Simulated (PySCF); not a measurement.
Isomers of C4H7NSi.

All values: PBE0/6-31G (PySCF) at PBE0-D3(BJ)/def2-SVP geometries, gas phase, one conformer each.

(1) Rank by the highest Hirshfeld charge on any atom, highest value first.
A. `[CH:1]#[C:2][CH2:3]/[CH:4]=[N:5]/[SiH3:6]` with C2–C3–C4–N5 0°
B. `[CH:1]#[C:2][CH2:3][SiH2:4][N:5]=[CH2:6]` with C2–C3–Si4–N5 -66°, C3–Si4–N5–C6 113°
C. `CC#C/C=N\[SiH3]`

(2) Rank by dipole moment, highest first.
A. `[CH:1]#[C:2][CH2:3][SiH2:4][N:5]=[CH2:6]` with C2–C3–Si4–N5 -66°, C3–Si4–N5–C6 113°
B. `C[Si@@H]1C[C@H]1C#N`
C. `C1C/C(=N\[SiH3])C=1`
D. `CC#C/C=N\[SiH3]`
E. `[CH:1]#[C:2][CH2:3]/[CH:4]=[N:5]/[SiH3:6]` with C2–C3–C4–N5 0°

(3) Rank by LUMO energy, highest first.
A. `C[Si@@H]1C[C@H]1C#N`
B. `[SiH3]/N=C1/C=CC1`
C. `[CH:1]#[C:2][CH2:3][SiH2:4][N:5]=[CH2:6]` with C2–C3–Si4–N5 -66°, C3–Si4–N5–C6 113°
D. `CC#C/C=N\[SiH3]`
E. `[CH:1]#[C:2][CH2:3]/[CH:4]=[N:5]/[SiH3:6]` with C2–C3–C4–N5 0°

## Answers

(1) B (+0.357 e), A (+0.333 e), C (+0.323 e).

(2) B (5.45 D), D (3.42 D), C (2.46 D), E (1.99 D), A (1.23 D).

(3) A (0.37 eV), E (-0.34 eV), C (-0.58 eV), B (-1.02 eV), D (-1.21 eV).

All values together:

| SMILES | μ (D) | HOMO (eV) | LUMO (eV) | lowest IAO charge (e) | highest IAO charge (e) | lowest Hirshfeld charge (e) | highest Hirshfeld charge (e) |
| --- | --- | --- | --- | --- | --- | --- | --- |
| CC#C/C=N\[SiH3] | 3.42 | -6.77 | -1.21 | -0.477 (N) | +0.562 (Si) | -0.258 (N) | +0.323 (Si) |
| [SiH3]/N=C1/C=CC1 | 2.46 | -6.57 | -1.02 | -0.498 (N) | +0.567 (Si) | -0.280 (N) | +0.325 (Si) |
| C#CC[SiH2]N=C | 1.23 | -6.76 | -0.58 | -0.543 (C) | +0.761 (Si) | -0.255 (N) | +0.357 (Si) |
| C#CC/C=N/[SiH3] | 1.99 | -6.82 | -0.34 | -0.477 (N) | +0.573 (Si) | -0.255 (N) | +0.333 (Si) |
| C[Si@@H]1C[C@H]1C#N | 5.45 | -7.25 | 0.37 | -0.703 (C) | +0.754 (Si) | -0.242 (N) | +0.323 (Si) |

Conformers: `[CH:1]#[C:2][CH2:3][SiH2:4][N:5]=[CH2:6]` with C2–C3–Si4–N5 -66°, C3–Si4–N5–C6 113°; `[CH:1]#[C:2][CH2:3]/[CH:4]=[N:5]/[SiH3:6]` with C2–C3–C4–N5 0°.

Time and hardware: 5 timed runs behind this (PBE0/6-31G NMR shielding; inputs of 13 atoms) needed 5.3 to 7.2 s of wall time each (median 6.2 s), on one thread of various Arm Neoverse and Intel Xeon processors. The hosts were shared, so the times are rough.
